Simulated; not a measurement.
Reaction (ligand exchange at the Si–C bond): `[SiH3][C@H]1[O][Ge@@H]1[Cl]` + `OB(F)F` → `FB(F)O[SiH3]` + `[Cl][GeH]1[CH2][O]1`

Program: an electronic-structure code. Geometries: PBE0-D4/def2-TZVP. ΔE: electronic, gas phase. CBS: MP2 limit from def2 TZ/QZ plus the TZ coupled-cluster correction, frozen cores. This one scheme is used for every species. DFT in def2-TZVPP. B3LYP here is the variant with VWN-RPA as its local correlation; programs differ in this. For Ge outer-core shells are correlated without core-valence functions, which leaves a few kJ/mol of doubt a bond. Scalar relativity is left out up to krypton. Each species was taken in one conformer, which may not be the lowest.

```json
{"level": "B3LYP-D4", "ΔE (kcal/mol)": "-21.3"}
{"level": "ωB97X-V", "ΔE (kcal/mol)": "-21.2"}
{"level": "r2SCAN", "ΔE (kcal/mol)": "-20.7"}
{"level": "B3LYP", "ΔE (kcal/mol)": "-22.4"}
{"level": "HF/def2-TZVPP", "ΔE (kcal/mol)": "-26.7"}
{"level": "CCSD/def2-TZVPP", "ΔE (kcal/mol)": "-21.6"}
{"level": "MP2/def2-QZVPP", "ΔE (kcal/mol)": "-20.6"}
{"level": "SCS-MP2/def2-QZVPP", "ΔE (kcal/mol)": "-21.9"}
```

**Question.** What does CCSD(T)/CBS give? (Best estimate.)

**Answer.** The program gave: -20.4 kcal/mol. The listed levels differ from it by -0.9, -0.8, -0.3, -2.0, -6.3, -1.2, -0.2, -1.5 kcal/mol.

Largest T1 diagnostic among the species: 0.013.

The D4 term adds +1.1 kcal/mol with B3LYP and +0.6 kcal/mol with PBE0; it sums over pairs of atoms, weighted by their polarisabilities, and B3LYP, whose exchange is more repulsive, gets the larger term. In def2-TZVPP, CCSD(T) changes the Hartree–Fock value by +6.1 kcal/mol (the triples alone add +1.0 kcal/mol) and MP2 changes it by +6.2 kcal/mol.

CCSD(T)/CBS has its own doubt, a few kJ/mol and more with outer-core shells, so smaller differences from it don't rank the levels.

Wall times of runs on species here (5 to 10 atoms): PBE0-D4/def2-TZVPP single point (4 runs), 0.75 to 4.1 s each on 2 to 4 threads; wB97X-V/def2-TZVPP single point (4 runs), 1.9 to 9 s each on 2 to 4 threads; CCSD(T)/def2-TZVPP single point (4 runs), 7 s to 3.6 min each on 2 to 4 threads; CCSD(T)/def2-QZVPP single point, 68 s on 4 threads. They ran on various AMD EPYC and Intel Xeon processors (where recorded). Some hosts were shared with other jobs. The program was a development build.
